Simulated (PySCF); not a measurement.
Cartesian coordinates in Å; atom numbers follow the order of the lines, from 1:
```xyz
16

Pt    0.238   -0.265   -0.658
C    -0.734   -0.111    1.343
C    -0.172    1.239    1.429
C     1.194    1.128    1.331
C     1.528   -0.293    1.215
C     0.346   -1.050    1.415
H    -1.787   -0.355    1.486
H    -0.754    2.159    1.452
H     1.912    1.943    1.253
H     2.539   -0.694    1.159
H     0.269   -2.131    1.510
Br    1.961   -0.270   -2.405
P    -1.301   -0.311   -2.252
H    -0.862   -0.041   -3.571
H    -2.425    0.552   -2.171
H    -1.987   -1.535   -2.468
```

Geometry: PBE0-D3(BJ)/def2-SVP; GIAO shifts from PySCF 2.14.0 with density-fitted response routines, gas phase, scalar relativity only through the core potential, averaged over equivalent atoms.

At PBE0/pcSseg-1 (def2-TZVP on Pt) (230 basis functions, 60 s wall time on 1 thread of an Arm Neoverse V2, shared host):
| atoms | δ (ppm) |
| --- | --- |
| C2/C3/C4/C5/C6 | 104.8 |
| H7/H8/H9/H10/H11 | 5.77 |
| H14/H15/H16 | 4.74 |
| Br12 | -631.1 |
| P13 | -127.6 |

Referencing at the same level of theory: TMS for 13C (σref 184.41), 1H (σref 31.27); 79Br (σref 2584.45) vs HBr; H3PO4 for 31P (σref 310.13).

Question: Predict the values at B3LYP/pcSseg-1 (def2-TZVP on Pt) on the same geometry.

Answer: 
```json
{"atoms": "C2/C3/C4/C5/C6", "δ at B3LYP/pcSseg-1 (def2-TZVP on Pt)": "105.1", "change": "+0.3"}
{"atoms": "H7/H8/H9/H10/H11", "δ at B3LYP/pcSseg-1 (def2-TZVP on Pt)": "5.68", "change": "-0.09"}
{"atoms": "H14/H15/H16", "δ at B3LYP/pcSseg-1 (def2-TZVP on Pt)": "4.73", "change": "-0.01"}
{"atoms": "Br12", "δ at B3LYP/pcSseg-1 (def2-TZVP on Pt)": "-616.4", "change": "+14.7"}
{"atoms": "P13", "δ at B3LYP/pcSseg-1 (def2-TZVP on Pt)": "-117.7", "change": "+9.9"}
```

Scale: 13C (σ = 179.24 ppm) and 1H (σ = 31.38 ppm) vs TMS; HBr for 79Br (σ = 2544.71 ppm); 31P (σ = 297.42 ppm) vs H3PO4 (reference shieldings calculated alike).

The largest change is at Br12 (bromine bonded to Pt). Cost: 230 basis functions, 43 s wall time on 1 thread of an Arm Neoverse V2, shared host.

Pt is described by an effective core potential, so it has no shielding of its own here; spin–orbit effects on the atoms bonded to it, which can be large, are absent, and the values of these neighbours are rough. Relativistic effects, spin–orbit coupling among them, are left out; they matter for Br and for the light atoms bonded to it. The averaged C atoms aren't alike in the static structure (σ from 59 to 106 ppm); the average presumes fast exchange among these sites. Experimental scales use liquid or dissolved standards, which lie at an offset from isolated H3PO4.
